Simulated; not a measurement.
Reactions of `C[SiH2]CS`.

Gas-phase electronic energies from the program, PBE0-D4/def2-TZVP geometries. CCSD(T)/CBS is the MP2 limit (def2-TZVPP, def2-QZVPP) plus CCSD(T) − MP2 in def2-TZVPP, frozen cores. This one scheme is used for every species. Functionals use def2-TZVPP. For Br outer-core shells are correlated without core-valence functions, which leaves a few kJ/mol of doubt a bond. Scalar relativity is left out up to krypton. One conformer a species, not always the lowest.

```
                                                               reaction  CCSD(T)/CBS(def2) (kJ/mol)
                                              `C[SiH2]CS` → `CSC[SiH3]`                          48
          `C[SiH2]CS` + `[F][AlH][Br]` → `F[SiH2]CS` + `[CH3][AlH][Br]`                           ?
                      `C[SiH2]CS` + `F[SiH3]` → `C[SiH2]C[SiH2]F` + H₂S                         -71
                                    `C[SiH2]CS` + H₂ → `[SiH3]CS` + CH₄                           ?
`C[SiH2]CS` + `F[SiH]1[CH2][AlH]1` → `C[SiH2][SiH]1[CH2][AlH]1` + `FCS`                         198
                                 `C[SiH2]CS` + PH₃ → `C[SiH2]P` + CH₃SH                         -21
                                         `C[SiH2]CS` → `CCS` + `[SiH2]`                         272
                              `C[SiH2]CS` + `NCS` → `SC[SiH2]S` + `CCN`                         -75
      `C[SiH2]CS` + `N[Si](Cl)(Cl)Cl` → `CN[Si](Cl)(Cl)Cl` + `[SiH3]CS`                          81
                               `C[SiH2]CS` + `PS` → `C[SiH2]SP` + CH₃SH                           ?
```

Problem. Fill in the missing values. (Estimate.)

Solution. Computed: `C[SiH2]CS` + `[F][AlH][Br]` → `F[SiH2]CS` + `[CH3][AlH][Br]`: +47.9 kJ/mol; `C[SiH2]CS` + H₂ → `[SiH3]CS` + CH₄: -22.6 kJ/mol; `C[SiH2]CS` + `PS` → `C[SiH2]SP` + CH₃SH: -65.6 kJ/mol.

Largest T1 diagnostic: 0.014, for `[SiH2]`.

Wall times of runs on species here (2 to 14 atoms): PBE0-D4/def2-TZVPP single point (26 runs), 0.05 to 5 s each; PBE0-D4/def2-TZVP relaxation (26 runs), 0.15 to 62 s each; MP2/def2-QZVPP single point (17 runs), 2.8 to 37 s each; PBE0-D4/def2-TZVP vibrational analysis (25 runs), 0.15 s to 3.2 min each. They ran on 2 to 8 threads of various AMD EPYC, Arm Neoverse and Intel Xeon processors (where recorded). Some hosts were shared, and the program was a development build.
